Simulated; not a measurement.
The gradient vanishes at this geometry of WF2Cl4 (point group Cs).

```xyz
7

W     -0.0371     0.0000    -0.0496
Cl     1.7506     0.0000     1.4216
Cl    -0.9327     1.5889     1.3656
Cl    -0.9327    -1.5889     1.3656
Cl     1.7166     0.0000    -1.5701
F     -0.7824     1.2236    -1.2666
F     -0.7824    -1.2236    -1.2666
```
Charge 0, spin multiplicity 1.

Task: Minimum or saddle, according to PBE/def2-TZVP with def2 ECPs, restricted as run?

Result: First-order saddle, 74i cm⁻¹. Vibrational wavenumbers (cm⁻¹): 74i, 133, 137, 189, 198, 214, 248, 276, 314, 339, 346, 379, 388, 603, 644. The lowest imaginary mode moves mainly F7, F6, Cl5, Cl4, Cl3. Stepping along it and relaxing lowers the energy by 16.4 kcal/mol: the bonds are kept, in a shape that is octahedral, trans Cl/Cl, Cl/F, Cl/F (that point against this one: sorted bond angles differing by up to 44°), and the point group is then C2v (minimum). Another start of this set ends 1.12 kcal/mol lower than the final point (octahedral, trans Cl/Cl, Cl/Cl, F/F; D4h). Spin–orbit coupling is left out, which matters for heavy atoms.
